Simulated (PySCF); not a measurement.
PySCF job for C3H9NSi, SMILES C[SiH2]/C=N/C, PBE/def2-TZVP. Geometry: r2SCAN-D4/def2-SVP. The structure was generated by enumeration; whether it is a known compound was not checked. Other conformers were not sampled.

```python
import numpy as np
from pyscf import gto, scf, dft, lo
from pyscf.data import radii
from pyscf.prop.polarizability import rks as pol

mol = gto.M(
    atom='''
    C     0.27494259    2.69843013   -0.00000000
    N     0.36527463    1.26013119    0.00000000
    C    -0.71188548    0.57429778    0.00000000
    Si   -0.59743804   -1.31579863   -0.00000000
    C     1.20119745   -1.82823096    0.00000000
    H     0.80736123    3.09492119    0.88115933
    H     0.80736123    3.09492118   -0.88115934
    H    -0.76561212    3.08588166   -0.00000000
    H    -1.70814178    1.08604811    0.00000000
    H    -1.32666452   -1.83435093   -1.20243754
    H    -1.32666452   -1.83435091    1.20243755
    H     1.70844811   -1.41837254    0.88692767
    H     1.31714710   -2.92304444    0.00000000
    H     1.70844812   -1.41837254   -0.88692767
    ''',
    basis='def2-TZVP',
    charge=0,
    spin=0,
    symmetry=True,
    max_memory=1600,
    verbose=4,
)
mf = dft.RKS(mol, xc='pbe').density_fit(auxbasis='def2-universal-jkfit')
mf.grids.level = 3
mf.conv_tol = 1e-10
mf.max_cycle = 100
mf.kernel()
mf.analyze()

# [left out here: the lines that compute and print the populations, bond orders and multipoles]
```

Log of the run:

```
PySCF version 2.14.0

[INPUT] verbose = 4
[INPUT] num. atoms = 14
[INPUT] num. electrons = 48
[INPUT] charge = 0
[INPUT] spin (= nelec alpha-beta = 2S) = 0
[INPUT] symmetry True subgroup None
[INPUT] Mole.unit = angstrom
[INPUT] Symbol           X                Y                Z      unit          X                Y                Z       unit  Magmom
[INPUT]  1 C      0.274942590000   2.698430130000   0.000000000000 AA    0.519566195079   5.099293911974   0.000000000000 Bohr   0.0
[INPUT]  2 N      0.365274630000   1.260131190000   0.000000000000 AA    0.690269010952   2.381302830122   0.000000000000 Bohr   0.0
[INPUT]  3 C     -0.711885480000   0.574297780000   0.000000000000 AA   -1.345268589255   1.085265518146   0.000000000000 Bohr   0.0
[INPUT]  4 Si    -0.597438040000  -1.315798630000   0.000000000000 AA   -1.128994271997  -2.486499045778   0.000000000000 Bohr   0.0
[INPUT]  5 C      1.201197450000  -1.828230960000   0.000000000000 AA    2.269934202026  -3.454855806851   0.000000000000 Bohr   0.0
[INPUT]  6 H      0.807361230000   3.094921190000   0.881159330000 AA    1.525691608292   5.848553426213   1.665149805805 Bohr   0.0
[INPUT]  7 H      0.807361230000   3.094921180000  -0.881159340000 AA    1.525691608292   5.848553407316  -1.665149824703 Bohr   0.0
[INPUT]  8 H     -0.765612120000   3.085881660000   0.000000000000 AA   -1.446797224448   5.831471190218   0.000000000000 Bohr   0.0
[INPUT]  9 H     -1.708141780000   1.086048110000   0.000000000000 AA   -3.227920146127   2.052333486002   0.000000000000 Bohr   0.0
[INPUT] 10 H     -1.326664520000  -1.834350930000  -1.202437540000 AA   -2.507032601978  -3.466420874041  -2.272277632496 Bohr   0.0
[INPUT] 11 H     -1.326664520000  -1.834350910000   1.202437550000 AA   -2.507032601978  -3.466420836247   2.272277651393 Bohr   0.0
[INPUT] 12 H      1.708448110000  -1.418372540000   0.886927670000 AA    3.228499025931  -2.680335643204   1.676050388599 Bohr   0.0
[...]
MO #195 (A' #127), energy= 4.27065736937756 occ= 0
MO #196 (A' #128), energy= 4.28931179723912 occ= 0
MO #197 (A' #129), energy= 4.55225243830462 occ= 0
MO #198 (A" #69), energy= 4.65313260435343 occ= 0
MO #199 (A" #70), energy= 4.81294402995401 occ= 0
MO #200 (A' #130), energy= 4.89656209330374 occ= 0
MO #201 (A" #71), energy= 5.00809061141917 occ= 0
MO #202 (A' #131), energy= 5.08434785302862 occ= 0
MO #203 (A" #72), energy= 5.16031044696602 occ= 0
MO #204 (A' #132), energy= 5.1926771789375 occ= 0
MO #205 (A' #133), energy= 5.29139560334779 occ= 0
MO #206 (A' #134), energy= 5.55228284044674 occ= 0
MO #207 (A' #135), energy= 5.59046869209505 occ= 0
MO #208 (A" #73), energy= 6.04239167835412 occ= 0
MO #209 (A' #136), energy= 6.29305804247248 occ= 0
MO #210 (A' #137), energy= 6.419576687481 occ= 0
MO #211 (A' #138), energy= 11.3295453336015 occ= 0
MO #212 (A' #139), energy= 21.9379604048827 occ= 0
MO #213 (A' #140), energy= 22.0500238615839 occ= 0
MO #214 (A' #141), energy= 22.1972731978469 occ= 0
MO #215 (A' #142), energy= 31.978464175646 occ= 0
 ** Mulliken pop on meta-lowdin orthogonal AOs  **
 ** Mulliken pop  **
pop of  0 C 1s            1.99985
pop of  0 C 2s            1.03628
pop of  0 C 3s            0.00352
pop of  0 C 4s            0.00188
pop of  0 C 5s            0.00016
pop of  0 C 2px           1.13445
pop of  0 C 2py           0.91075
pop of  0 C 2pz           1.13886
pop of  0 C 3px           0.00317
pop of  0 C 3py           0.00608
pop of  0 C 3pz           0.00214
pop of  0 C 4px           0.00024
pop of  0 C 4py           0.00066
pop of  0 C 4pz           0.00009
pop of  0 C 3dxy          0.00205
pop of  0 C 3dyz          0.00133
pop of  0 C 3dz^2         0.00102
pop of  0 C 3dxz          0.00088
pop of  0 C 3dx2-y2       0.00161
pop of  0 C 4dxy          0.00029
pop of  0 C 4dyz          0.00003
pop of  0 C 4dz^2         0.00016
pop of  0 C 4dxz          0.00008
pop of  0 C 4dx2-y2       0.00005
pop of  0 C 4f-3          0.00074
pop of  0 C 4f-2          0.00009
pop of  0 C 4f-1          0.00041
pop of  0 C 4f+0          0.00001
pop of  0 C 4f+1          0.00090
pop of  0 C 4f+2          0.00001
pop of  0 C 4f+3          0.00013
pop of  1 N 1s            1.99989
pop of  1 N 2s            1.40008
pop of  1 N 3s            0.01036
pop of  1 N 4s            0.00031
pop of  1 N 5s            0.00005
pop of  1 N 2px           1.52044
pop of  1 N 2py           1.16530
pop of  1 N 2pz           1.07939
pop of  1 N 3px           0.00932
pop of  1 N 3py           0.00429
pop of  1 N 3pz           0.00216
pop of  1 N 4px           0.00063
pop of  1 N 4py           0.00034
pop of  1 N 4pz           0.00026
pop of  1 N 3dxy          0.00225
pop of  1 N 3dyz          0.00023
pop of  1 N 3dz^2         0.00276
pop of  1 N 3dxz          0.00205
pop of  1 N 3dx2-y2       0.00232
pop of  1 N 4dxy          0.00008
pop of  1 N 4dyz          0.00006
pop of  1 N 4dz^2         0.00023
pop of  1 N 4dxz          0.00001
pop of  1 N 4dx2-y2       0.00015
pop of  1 N 4f-3          0.00074
pop of  1 N 4f-2          0.00004
pop of  1 N 4f-1          0.00016
pop of  1 N 4f+0          0.00008
pop of  1 N 4f+1          0.00020
pop of  1 N 4f+2          0.00001
pop of  1 N 4f+3          0.00016
pop of  2 C 1s            1.99986
pop of  2 C 2s            1.08016
pop of  2 C 3s            0.00400
pop of  2 C 4s            0.00304
pop of  2 C 5s            0.00035
pop of  2 C 2px           1.01327
pop of  2 C 2py           1.15020
pop of  2 C 2pz           0.92111
pop of  2 C 3px           0.00687
pop of  2 C 3py           0.00242
pop of  2 C 3pz           0.00236
pop of  2 C 4px           0.00101
pop of  2 C 4py           0.00083
pop of  2 C 4pz           0.00034
pop of  2 C 3dxy          0.00136
pop of  2 C 3dyz          0.00027
pop of  2 C 3dz^2         0.00203
pop of  2 C 3dxz          0.00128
pop of  2 C 3dx2-y2       0.00311
pop of  2 C 4dxy          0.00040
pop of  2 C 4dyz          0.00009
pop of  2 C 4dz^2         0.00020
pop of  2 C 4dxz          0.00009
pop of  2 C 4dx2-y2       0.00045
pop of  2 C 4f-3          0.00119
pop of  2 C 4f-2          0.00004
pop of  2 C 4f-1          0.00052
pop of  2 C 4f+0          0.00031
pop of  2 C 4f+1          0.00049
pop of  2 C 4f+2          0.00002
pop of  2 C 4f+3          0.00013
pop of  3 Si 1s           1.99998
pop of  3 Si 2s           1.99956
pop of  3 Si 3s           1.05710
pop of  3 Si 4s           0.00364
pop of  3 Si 5s           0.00029
pop of  3 Si 2px          1.99978
pop of  3 Si 2py          1.99978
pop of  3 Si 2pz          1.99978
pop of  3 Si 3px          0.74022
pop of  3 Si 3py          0.70286
pop of  3 Si 3pz          0.85044
pop of  3 Si 4px          0.00691
pop of  3 Si 4py          0.00786
pop of  3 Si 4pz          0.00696
pop of  3 Si 5px          0.00091
pop of  3 Si 5py          0.00104
pop of  3 Si 5pz          0.00041
pop of  3 Si 6px          0.00013
pop of  3 Si 6py          0.00011
pop of  3 Si 6pz          0.00007
pop of  3 Si 3dxy         0.00266
pop of  3 Si 3dyz         0.00445
pop of  3 Si 3dz^2        0.00465
pop of  3 Si 3dxz         0.00649
pop of  3 Si 3dx2-y2      0.00581
pop of  3 Si 4dxy         0.00207
pop of  3 Si 4dyz         0.00090
pop of  3 Si 4dz^2        0.00123
pop of  3 Si 4dxz         0.00211
pop of  3 Si 4dx2-y2      0.00159
pop of  3 Si 4f-3         0.00065
pop of  3 Si 4f-2         0.00033
pop of  3 Si 4f-1         0.00034
pop of  3 Si 4f+0         0.00008
pop of  3 Si 4f+1         0.00071
pop of  3 Si 4f+2         0.00002
pop of  3 Si 4f+3         0.00032
pop of  4 C 1s            1.99985
pop of  4 C 2s            1.07935
pop of  4 C 3s            0.00162
pop of  4 C 4s            0.00254
pop of  4 C 5s            0.00018
pop of  4 C 2px           1.20572
pop of  4 C 2py           1.13940
pop of  4 C 2pz           1.14645
pop of  4 C 3px           0.00146
pop of  4 C 3py           0.00314
pop of  4 C 3pz           0.00130
pop of  4 C 4px           0.00018
pop of  4 C 4py           0.00079
pop of  4 C 4pz           0.00025
pop of  4 C 3dxy          0.00026
pop of  4 C 3dyz          0.00080
pop of  4 C 3dz^2         0.00104
pop of  4 C 3dxz          0.00014
pop of  4 C 3dx2-y2       0.00110
pop of  4 C 4dxy          0.00031
pop of  4 C 4dyz          0.00006
pop of  4 C 4dz^2         0.00008
pop of  4 C 4dxz          0.00050
pop of  4 C 4dx2-y2       0.00031
pop of  4 C 4f-3          0.00061
pop of  4 C 4f-2          0.00005
pop of  4 C 4f-1          0.00061
pop of  4 C 4f+0          0.00001
pop of  4 C 4f+1          0.00076
pop of  4 C 4f+2          0.00002
pop of  4 C 4f+3          0.00020
pop of  5 H 1s            0.85946
pop of  5 H 2s            0.00467
pop of  5 H 3s            0.00258
pop of  5 H 2px           0.00022
pop of  5 H 2py           0.00016
pop of  5 H 2pz           0.00044
pop of  6 H 1s            0.85946
pop of  6 H 2s            0.00467
pop of  6 H 3s            0.00258
pop of  6 H 2px           0.00022
pop of  6 H 2py           0.00016
pop of  6 H 2pz           0.00044
pop of  7 H 1s            0.90454
pop of  7 H 2s            0.00486
pop of  7 H 3s            0.00248
pop of  7 H 2px           0.00063
pop of  7 H 2py           0.00023
pop of  7 H 2pz           0.00004
pop of  8 H 1s            0.91691
pop of  8 H 2s            0.00601
pop of  8 H 3s            0.00277
pop of  8 H 2px           0.00060
pop of  8 H 2py           0.00035
pop of  8 H 2pz           0.00009
pop of  9 H 1s            1.08557
pop of  9 H 2s            0.00292
pop of  9 H 3s            0.00063
pop of  9 H 2px           0.00073
pop of  9 H 2py           0.00041
pop of  9 H 2pz           0.00205
pop of  10 H 1s           1.08557
pop of  10 H 2s           0.00292
pop of  10 H 3s           0.00063
pop of  10 H 2px          0.00073
pop of  10 H 2py          0.00041
pop of  10 H 2pz          0.00205
pop of  11 H 1s           0.85334
pop of  11 H 2s           0.00438
pop of  11 H 3s           0.00248
pop of  11 H 2px          0.00023
pop of  11 H 2py          0.00013
pop of  11 H 2pz          0.00031
pop of  12 H 1s           0.86118
pop of  12 H 2s           0.00350
pop of  12 H 3s           0.00230
pop of  12 H 2px          0.00015
pop of  12 H 2py          0.00053
pop of  12 H 2pz          0.00003
pop of  13 H 1s           0.85334
pop of  13 H 2s           0.00438
pop of  13 H 3s           0.00248
pop of  13 H 2px          0.00023
pop of  13 H 2py          0.00013
pop of  13 H 2pz          0.00031
 [note: PySCF takes these on meta-Lowdin orbitals]
 ** Mulliken atomic charges  **
charge of    0C =     -0.24792
charge of    1N =     -0.20435
charge of    2C =     -0.19780
charge of    3Si =      0.58775
charge of    4C =     -0.58909
charge of    5H =      0.13248
charge of    6H =      0.13248
charge of    7H =      0.08721
charge of    8H =      0.07328
charge of    9H =     -0.09230
charge of   10H =     -0.09230
charge of   11H =      0.13913
charge of   12H =      0.13231
charge of   13H =      0.13913
Dipole moment(X, Y, Z, Debye): -0.19183,  0.73567, -0.00000
Mulliken charges [-0.248  -0.1362 -0.1485  0.2483 -0.4529  0.1317  0.1317  0.0831  0.0571
 -0.035  -0.035   0.1348  0.1342  0.1348] spin [0. 0. 0. 0. 0. 0. 0. 0. 0. 0. 0. 0. 0. 0.]
lowdin charges [-0.3479  0.0805 -0.3504  0.2698 -0.4623  0.124   0.124   0.1012  0.1072
 -0.0246 -0.0246  0.1365  0.1302  0.1365] spin [0. 0. 0. 0. 0. 0. 0. 0. 0. 0. 0. 0. 0. 0.]
meta_lowdin charges [-0.2479 -0.2043 -0.1978  0.5878 -0.5891  0.1325  0.1325  0.0872  0.0733
 -0.0923 -0.0923  0.1391  0.1323  0.1391] spin [0. 0. 0. 0. 0. 0. 0. 0. 0. 0. 0. 0. 0. 0.]
IAO charges [-0.3194 -0.2374 -0.2515  0.7401 -0.7224  0.1621  0.1621  0.1126  0.0967
 -0.1198 -0.1198  0.1682  0.1604  0.1682] spin [0. 0. 0. 0. 0. 0. 0. 0. 0. 0. 0. 0. 0. 0.]
bond order C1-N2: Mayer 0.974, Wiberg (Lowdin) 1.417
bond order C1-C3: Mayer 0.044, Wiberg (Lowdin) 0.307
bond order N2-C3: Mayer 1.941, Wiberg (Lowdin) 2.287
bond order N2-Si4: Mayer 0.024, Wiberg (Lowdin) 0.228
bond order C3-Si4: Mayer 0.976, Wiberg (Lowdin) 1.116
bond order Si4-C5: Mayer 1.037, Wiberg (Lowdin) 1.255
bond order C1-H6: Mayer 0.952, Wiberg (Lowdin) 0.908
bond order C1-H7: Mayer 0.952, Wiberg (Lowdin) 0.908
bond order C1-H8: Mayer 0.947, Wiberg (Lowdin) 0.910
bond order N2-H9: Mayer 0.033, Wiberg (Lowdin) 0.100
bond order C3-H9: Mayer 0.907, Wiberg (Lowdin) 0.857
bond order Si4-H10: Mayer 0.932, Wiberg (Lowdin) 0.908
bond order Si4-H11: Mayer 0.932, Wiberg (Lowdin) 0.908
bond order C5-H12: Mayer 0.943, Wiberg (Lowdin) 0.895
bond order C5-H13: Mayer 0.943, Wiberg (Lowdin) 0.901
bond order C5-H14: Mayer 0.943, Wiberg (Lowdin) 0.895
dipole / D [-0.1918  0.7357 -0.    ] traceless quadrupole (Buckingham) / D A [[-2.5267 -2.258  -0.    ]
 [-2.258   4.2548 -0.    ]
 [-0.     -0.     -1.7281]]
ESP charges [-0.3281 -0.2933  0.2267  0.35   -0.6026  0.149   0.149   0.1037 -0.018
 -0.1112 -0.1112  0.1494  0.1873  0.1494]
Isotropic polarizability 77.0722376802
Polarizability anisotropy 32.8504067976
 [note: both in bohr^3. This anisotropy is taken from the diagonal elements only (xx 76.75, yy 96.20, zz 58.27); it leaves out xy = 5.06, so the rotation-invariant anisotropy of the full tensor is somewhat larger]
```

The calculation finished and met its thresholds.

Cost: about 157 core-seconds on shared cores (a rough figure).
